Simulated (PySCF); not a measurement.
Intended: C3H9AlO, singlet, at a GFN2-xTB geometry (such geometries of metal compounds can be far from the true shape), B3LYP/6-31G, IEF-PCM(water) (PySCF).

Here is a job for PySCF.
```python
from pyscf import gto, scf, dft, solvent

mol = gto.M(
    atom='''
Al    0.131729    0.140354    0.468486
C    -0.208809   -1.162437    1.946554
H     0.318818   -2.105734    1.779248
H    -1.269959   -1.416601    2.020919
H     0.103202   -0.784977    2.921294
C     0.950277    1.952355    0.680546
H     1.871878    2.046706    0.099224
H     1.196386    2.185761    1.717276
H     0.281436    2.739127    0.320194
O    -0.300217   -0.320405   -1.061743
C    -0.662958   -0.705704   -2.352551
H    -0.152837   -1.633230   -2.625225
H    -1.742429   -0.869243   -2.406298
H    -0.388300    0.071559   -3.070304
''',
    basis='6-31g',
    charge=0,
    spin=0,
    verbose=4,
)

mf = dft.RKS(mol)
mf.xc = 'b3lyp'
mf = mf.PCM()
mf.with_solvent.method = 'IEF-PCM'
mf.with_solvent.eps = 'water'
mf.kernel()
```

It wrote (shortened):

```
level_shift factor = 0
DIIS = <class 'pyscf.scf.diis.CDIIS'>
diis_start_cycle = 1
diis_space = 8
diis_damp = 0
SCF conv_tol = 1e-09
SCF conv_tol_grad = None
SCF max_cycles = 50
direct_scf = True
direct_scf_tol = 1e-13
XC library pyscf.dft.libxc version 7.1.2
    S. Lehtola, C. Steigemann, M. J. T. Oliveira, and M. A. L. Marques,  SoftwareX 7, 1–5 (2018)
XC functionals = b3lyp
    P. J. Stephens, F. J. Devlin, C. F. Chabalowski, and M. J. Frisch,  J. Phys. Chem. 98, 11623 (1994)
radial grids:
    Treutler-Ahlrichs [JCP 102, 346 (1995); DOI:10.1063/1.469408] (M4) radial grids

becke partition: Becke, JCP 88, 2547 (1988); DOI:10.1063/1.454033
pruning grids: <function nwchem_prune>
grids dens level: 3
symmetrized grids: False
atomic radii adjust function: <function treutler_atomic_radii_adjust>
small_rho_cutoff = 0
******** <class 'pyscf.solvent.pcm.PCM'> (In testing) ********

WARN: PCM is an experimental feature. It is still in testing.
Features and APIs may be changed in the future.

lebedev_order = 29 (302 grids per sphere)
eps = water
frozen = False
Set gradient conv threshold to 3.16228e-05
Initial guess from minao.
tot grids = 163888
Traceback (most recent call last):
  File "input.py", line 31, in <module>
  File "<string>", line 2, in kernel
  File "site-packages/pyscf/scf/hf.py", line 2099, in scf
  File "site-packages/pyscf/scf/hf.py", line 132, in kernel
  File "site-packages/pyscf/solvent/_attach_solvent.py", line 88, in get_veff
  File "site-packages/pyscf/solvent/ddcosmo.py", line 764, in kernel
  File "site-packages/pyscf/solvent/pcm.py", line 470, in _get_vind
  File "site-packages/pyscf/solvent/pcm.py", line 433, in build
TypeError: unsupported operand type(s) for -: 'str' and 'float'
```

Question: What went wrong, and how is it mended?

Answer: Eps was given the solvent's name. The program stops before any SCF cycle: `TypeError: unsupported operand type(s) for -: 'str' and 'float'`. Mend: 78.3553.
```diff
 mf.with_solvent.method = 'IEF-PCM'
-mf.with_solvent.eps = 'water'
+mf.with_solvent.eps = 78.3553
 mf.kernel()
```
The mended run converges to -437.38926 Eh.
